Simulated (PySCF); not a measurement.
# ²⁹Si chemical shifts

Method: PBE0/pcSseg-1 with gauge-including orbitals, geometry: GFN2-xTB, in PySCF 2.14.0 with density-fitted response routines (no relativistic terms, one computed conformer, gas phase, one averaged value for each set of equivalent atoms).

Shieldings were converted by a linear fit to measured shifts: ²⁹Si: δ = 279.94 − 0.822σ (rms 8.9 ppm, 72 shifts, 25.8 ppm with the 6 outliers that the fit left out vs TMS, solution or neat liquid). A few per cent of atoms miss by over 2 rms, more outside the fitted compound classes.

Problem. Give the ²⁹Si shifts of `N[Si@@H]1CC[Si@H](N[SiH3])O1`, `CN(C)[SiH2]C[SiH2]CC#N`, `CC(=O)[Si@H](N)N([SiH3])[SiH3]`, `CN[Si@H]1N[SiH2]C[SiH2]O1`, `C#C[C@H]1C[SiH2]C1=O`, `C=C1OCC=C[SiH2]O1`.

Solution. 
| compound | environment | δ (ppm) |
| --- | --- | --- |
| [NH2:1][Si@@H:2]1[CH2:3][CH2:4][Si@H:5]([NH:6][SiH3:7])[O:8]1 | Si2: silicon bonded to C, N, O, H, in a 5-membered ring | -7.2 |
| [NH2:1][Si@@H:2]1[CH2:3][CH2:4][Si@H:5]([NH:6][SiH3:7])[O:8]1 | Si5: silicon bonded to C, N, O, H, in a 5-membered ring | -9.6 |
| [NH2:1][Si@@H:2]1[CH2:3][CH2:4][Si@H:5]([NH:6][SiH3:7])[O:8]1 | Si7: silicon bonded to N, 3 H | -59.2 |
| [CH3:1][N:2]([CH3:3])[SiH2:4][CH2:5][SiH2:6][CH2:7][C:8]#[N:9] | Si4: silicon bonded to C, N, 2 H | -34.2 |
| [CH3:1][N:2]([CH3:3])[SiH2:4][CH2:5][SiH2:6][CH2:7][C:8]#[N:9] | Si6: silicon bonded to 2 C, 2 H | -38.9 |
| [CH3:1][C:2](=[O:3])[Si@H:4]([NH2:5])[N:6]([SiH3:7])[SiH3:8] | Si4: silicon bonded to C, 2 N, H | -47.0 |
| [CH3:1][C:2](=[O:3])[Si@H:4]([NH2:5])[N:6]([SiH3:7])[SiH3:8] | Si7/8: silicon bonded to N, 3 H (×2) | -53.4 |
| [CH3:1][NH:2][Si@H:3]1[NH:4][SiH2:5][CH2:6][SiH2:7][O:8]1 | Si7: silicon bonded to C, O, 2 H, in a 6-membered ring | -25.2 |
| [CH3:1][NH:2][Si@H:3]1[NH:4][SiH2:5][CH2:6][SiH2:7][O:8]1 | Si5: silicon bonded to C, N, 2 H, in a 6-membered ring | -38.3 |
| [CH3:1][NH:2][Si@H:3]1[NH:4][SiH2:5][CH2:6][SiH2:7][O:8]1 | Si3: silicon bonded to 2 N, O, H, in a 6-membered ring | -47.3 |
| C#C[C@H]1C[SiH2]C1=O | silicon bonded to 2 C, 2 H, in a 4-membered ring | -22.2 |
| C=C1OCC=C[SiH2]O1 | silicon bonded to C, O, 2 H, in a 7-membered ring | -30.0 |

Cost: 6 timed runs behind this (PBE0/pcSseg-1 NMR shielding; inputs of 13 to 23 atoms) took 22 to 73 s of wall time each (median 62 s), on one thread of various Arm Neoverse and Intel Xeon processors. The hosts were shared, so the times are rough.
